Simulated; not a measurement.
Correlation energies from several functionals, in hartree. Species: Ra42+ [Kr] 4d10; He [He]; Fe22+ [He] 2s2; Sb3+ [Kr] 4d10 5s2; Fr4+ [Hg] 6p3. All-electron calculation, non-relativistic Kohn-Sham, exchange-only B88, spin-polarised, spherical densities, point nucleus. Program: a radial shooting solver on a logarithmic mesh with Libxc functionals. Every spin shell is full or empty, so the densities are truly spherical. Functionals are evaluated on that one density, not self-consistently.

functional    Ra42+         He     Fe22+     Sb3+     Fr4+
PW92        -5.7012   -0.11165  -0.44490  -4.7267  -8.8826
PZ          -5.7178   -0.11147  -0.44541  -4.7256  -8.8896
Wigner      -2.5552  -0.095502  -0.21993  -2.5870  -4.4529
Chachiyo    -5.6618   -0.10861  -0.44057  -4.6665  -8.7889
PBE         -2.9164  -0.040881  -0.11069  -2.6212  -5.2230
PBEsol      -3.3064  -0.051428  -0.13958  -2.9660  -5.8430
LYP         -2.6241  -0.043671  -0.14009  -2.4950  -4.5708
P86         -3.5397  -0.042806  -0.24904  -2.9721  -5.8706
TPSS        -2.9193  -0.042183  -0.11294  -2.6239  -5.2185
revTPSS     -2.9364  -0.045296  -0.11629  -2.6534  -5.2587
SCAN        -2.8962  -0.037673  -0.11830  -2.6177  -5.2509
r2SCAN      -2.9042  -0.037673  -0.11876  -2.6332  -5.2698
B95         -4.0281  -0.041553  -0.19384  -3.2226  -6.5348

Cost: 5 timed runs behind this took 0.09 to 0.38 s of wall time each (median 0.21 s), on one thread (processor not recorded).
